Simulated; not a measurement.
All-electron atom: Md3+ in [Rn] 5f12 (the NIST ground configuration). Method: scalar-relativistic Kohn-Sham, PBE, spin-polarised, spherical densities, point nucleus; open shells are filled with parallel spins first (spin-orbit coupling, left out, can overturn this in heavy ions); computed with a radial shooting solver on a logarithmic mesh with Libxc functionals.

Local quantities along the radius. ELF = 1/(1 + alpha^2) is the electron localisation function; alpha = (tau - tau_W)/tau_unif compares the Pauli kinetic energy density with that of the uniform gas (summed over spins). tau is taken from the large components.

| r (bohr) | ELF | alpha |
|---|---|---|
| 0.001029 | 1.000 | 0.01940 |
| 0.001383 | 0.999 | 0.02394 |
| 0.001845 | 0.999 | 0.03067 |
| 0.00248 | 0.998 | 0.04190 |
| 0.003308 | 0.996 | 0.06099 |
| 0.004447 | 0.990 | 0.09839 |
| 0.005931 | 0.970 | 0.1744 |
| 0.007975 | 0.890 | 0.3517 |
| 0.01064 | 0.652 | 0.7309 |
| 0.01419 | 0.379 | 1.279 |
| 0.01907 | 0.367 | 1.313 |
| 0.02544 | 0.595 | 0.8253 |
| 0.0342 | 0.748 | 0.5808 |
| 0.04562 | 0.639 | 0.7521 |
| 0.06133 | 0.363 | 1.324 |
| 0.0818 | 0.489 | 1.022 |
| 0.11 | 0.700 | 0.6539 |
| 0.1467 | 0.465 | 1.072 |
| 0.1972 | 0.391 | 1.247 |
| 0.263 | 0.702 | 0.6513 |
| 0.3536 | 0.526 | 0.9494 |
| 0.4717 | 0.321 | 1.455 |
| 0.6341 | 0.636 | 0.7567 |
| 0.8458 | 0.518 | 0.9649 |
| 1.137 | 0.464 | 1.075 |
| 1.517 | 0.536 | 0.9308 |
| 2.039 | 0.372 | 1.299 |
| 2.72 | 0.078 | 3.429 |
| 3.656 | 0.003 | 19.41 |
| 4.877 | 0.000 | 242.8 |

On this mesh the ELF has minima near r = 0.017, 0.061, 0.17, 0.47, 0.98 bohr, which separate the shells, and maxima near 0.034 (0.75), 0.11 (0.70), 0.26 (0.70), 0.63 (0.64), 1.5 (0.54).

The run behind this took 0.51 s of wall time on one thread of Arm Neoverse N1. The host was shared, so the time is rough.
